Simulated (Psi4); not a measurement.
Ti (SMILES [Ti+]), charge +1, quartet; PBE0/def2-SVP in Psi4 1.11.

Starting point, a job that works:

Psi4 was given this input:
```
memory 2 GB

molecule mol {
1 4
Ti    0.000000    0.000000    0.000000
}

set {
  basis def2-svp
  reference uks
}

energy('pbe0')
print_variables()
```

It converges to -848.79128 Eh.

Edit:
```diff
   reference uks
+  maxiter 3
 }
```

Predict the outcome of the edited job.

maxiter is too small. The run doesn't converge: `Could not converge SCF iterations in 3 iterations.`.

Edit:
```diff
   basis def2-svp
-  reference uks
 }
```

What happens when this is run?

The reference was left at its restricted default for an open shell. The program stops before any SCF cycle: `Fatal Error: RHF: RHF reference is only for singlets.`.

Edit:
```diff
 set {
-  basis def2-svp
+  basis 6-311g**
   reference uks
```

What does the program do after this edit?

6-311G** has no functions for one of the elements. The program stops before any SCF cycle: `psi4.driver.qcdb.exceptions.BasisSetNotFound: BasisSet::construct: Unable to find a basis set for atom 1 for key BASIS among:`.
